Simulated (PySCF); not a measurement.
Pd(PH3)2(C3H6), C3H12P2Pd (singlet state).
Bonds: Pd1–P2, Pd1–P6, Pd1–C10, Pd1–C11, C10–C11, C11–C12. Hydrogens: H3, H4, H5 on P2; H7, H8, H9 on P6; H13, H14 on C10; H15 on C11; H16, H17, H18 on C12.

Method: PBE0-D3(BJ)/def2-SVP geometry optimisation, gas phase, def2 core potentials past Kr in PySCF; density fitting, grid level 1; the optimiser is geomeTRIC in internal coordinates, started from a GFN2-xTB structure with every atom displaced at random (about 0.03 Å).

Step 0: E = -25345.1634 eV
```
atom  x, y, z in Å  |  force x, y, z in eV/Å
Pd1     0.4352    0.1229   -0.4241   -0.610   0.889  -0.403
P2      2.6593    0.4554   -0.7446   -0.528   0.555  -1.572
H3      3.3697    0.6556    0.3892    0.983   0.110   1.624
H4      3.3190    1.5822   -1.3914   -0.526  -0.259   0.127
H5      3.5905   -0.4307   -1.3261    0.134  -0.434  -0.064
P6     -0.7281    2.2745   -0.1300    2.073  -1.754   0.159
H7     -1.3294    2.5723    1.0689   -0.711   0.056   1.063
H8     -1.7564    2.6503   -0.9205   -1.498   0.404  -1.078
H9     -0.1181    3.5238   -0.1662    0.536   0.680  -0.186
C10    -0.1267   -1.9458   -0.5345   -2.852   2.108  -3.432
C11    -1.2513   -1.2658   -0.0926    0.616   0.419   0.157
C12    -1.5204   -1.1375    1.3777   -1.928   1.628  -1.104
H13     0.4560   -2.4077    0.1168    3.060  -2.504   3.184
H14    -0.1030   -2.2615   -1.5786    0.190  -0.191  -0.049
H15    -2.0760   -1.1154   -0.7969   -0.064   0.153   0.096
H16    -2.2070   -0.2562    1.5707    0.567  -0.795  -0.038
H17    -2.0250   -2.0153    1.7057   -0.715  -1.142   0.760
H18    -0.6446   -0.9840    1.9543    1.273   0.079   0.756
```

Step 1: E = -25345.8265 eV
```
atom  x, y, z in Å  |  force x, y, z in eV/Å
Pd1     0.4413    0.1583   -0.4353   -0.615   0.477  -0.199
P2      2.6655    0.4906   -0.7745    0.307   0.020   0.054
H3      3.4436    0.6703    0.4111   -0.025  -0.039  -0.046
H4      3.2483    1.6137   -1.4411   -0.126   0.012  -0.007
H5      3.5736   -0.4387   -1.3702   -0.059  -0.031   0.030
P6     -0.6764    2.2461   -0.1251    0.321  -0.313   0.050
H7     -1.3215    2.5151    1.1199   -0.023  -0.019  -0.068
H8     -1.7830    2.6153   -0.9453    0.023  -0.025   0.029
H9     -0.0327    3.5202   -0.1957   -0.047  -0.041  -0.026
C10    -0.1004   -1.9299   -0.5484   -0.207   0.135   0.160
C11    -1.2287   -1.2465   -0.0797    0.358   0.173   0.276
C12    -1.6016   -1.1318    1.3851   -0.102  -0.116  -0.258
H13     0.5638   -2.4569    0.1420    0.004  -0.117   0.010
H14    -0.0707   -2.2429   -1.5964    0.092  -0.075   0.027
H15    -2.0474   -1.0720   -0.7857   -0.003   0.067  -0.068
H16    -2.2629   -0.2704    1.5653    0.026   0.032  -0.038
H17    -2.1528   -2.0249    1.7319    0.052  -0.031   0.021
H18    -0.7143   -0.9990    2.0199    0.023  -0.109   0.054
```

**Question.** Estimate the geometry and energy of step 2. (The exact step hangs on the optimiser's Hessian estimate; all steps are aligned on step 1, rigid shifts and turns removed.)

**Answer.** E = -25345.8750 eV, largest force 0.488 eV/Å
```
atom  x, y, z in Å  |  force x, y, z in eV/Å
Pd1     0.4250    0.1956   -0.4309   -0.413   0.227  -0.127
P2      2.6587    0.5019   -0.7723    0.229  -0.062   0.101
H3      3.4513    0.6768    0.4062   -0.055  -0.008  -0.088
H4      3.2214    1.6191   -1.4578   -0.032   0.026  -0.019
H5      3.5443   -0.4490   -1.3666   -0.032   0.013   0.000
P6     -0.6531    2.2441   -0.1415    0.104  -0.108   0.044
H7     -1.3137    2.5217    1.0939    0.012   0.005  -0.058
H8     -1.7614    2.6002   -0.9689    0.059  -0.027   0.034
H9     -0.0130    3.5180   -0.2308   -0.050  -0.011   0.003
C10    -0.1043   -1.8986   -0.5240    0.100  -0.074   0.017
C11    -1.2307   -1.2054   -0.0751    0.294   0.025   0.258
C12    -1.6038   -1.1659    1.3865   -0.156  -0.049  -0.026
H13     0.5436   -2.4374    0.1833   -0.149   0.016  -0.110
H14    -0.0505   -2.2240   -1.5674    0.081  -0.032   0.002
H15    -2.0423   -1.0077   -0.7859    0.032  -0.003  -0.006
H16    -2.2492   -0.3049    1.6111   -0.012   0.059   0.050
H17    -2.1646   -2.0732    1.6851    0.038   0.051  -0.037
H18    -0.7141   -1.0943    2.0329   -0.049  -0.050  -0.039
```

The energy changes by -0.0485 eV. The first-order estimate −F·Δx gives -0.0722 eV and the mean of the old and new forces, exact on a quadratic surface, -0.0473 eV. The step makes an angle of 72° with the force vector and moves no atom by more than 0.096 Å.

The cost below is that of the whole optimisation. Time: 2.9 min wall; peak memory 0.69 GiB. Hardware: Arm Neoverse V2, one thread, no GPU, shared host.
